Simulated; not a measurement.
Results of a calculation; reference values are marked as such.
No52+, configuration [Kr] 4d10 4f4. Code: a radial shooting solver on a logarithmic mesh with Libxc functionals. Model: scalar-relativistic Kohn-Sham, BLYP, spin-polarised, spherical densities, finite nucleus; open shells are filled with parallel spins first (spin-orbit coupling, left out, can overturn this in heavy ions); Fermi nuclear charge, rms radius 5.9 fm (estimated from 0.836 A^(1/3) + 0.57 fm).

Normalised radial functions P(r) = r R(r), r in bohr:

```
   r/bohr * 4s down, o 4p up, + 4d up (the largest magnitude, 2.3, reaches the edge; | marks zero, & curves that meet)
 0.001054                             &    *
 0.001351                             &     *
 0.001745                             +o     *
 0.002254                             +o     *
 0.002888                             +o      *
 0.003731                             + o     *
 0.004781                             + o     *
 0.006176                             +  o   *
 0.007914                             +    o*
  0.01022                             |+ *  o
  0.01321                            *|+      o
  0.01692                        *    | +       o
  0.02186                    *        |  +       o
  0.02801                 *           |    +      o
  0.03618                  *          |       +o
  0.04674                        *    |   o      +
   0.0599                         o   |   *          +
  0.07737                o            |             * +
  0.09915             o               |            +   *
   0.1281                   o         |    +  *
   0.1654                    &        |    o
    0.212     *  +                    |                   o
   0.2739  * +                        |                         o
   0.3509         + *                 |                    o
   0.4533                  +   *      |         o
   0.5809                         + * |  o
   0.7504                            +&
   0.9694                             &
    1.242                             &
```

4s down: eigenvalue -4310.2 eV, 3 radial nodes at r = 0.0127, 0.0542, 0.146 bohr, <r> = 0.259 bohr, 90 % of the charge inside 0.368 bohr. 4p up: eigenvalue -3755.8 eV, 2 radial nodes at r = 0.0526, 0.154 bohr, <r> = 0.278 bohr, 90 % of the charge inside 0.398 bohr. 4d up: eigenvalue -3295.2 eV, 1 radial node at r = 0.141 bohr, <r> = 0.280 bohr, 90 % of the charge inside 0.409 bohr.

Timing: the calculation behind this took 0.27 s of wall time on one thread (processor not recorded).
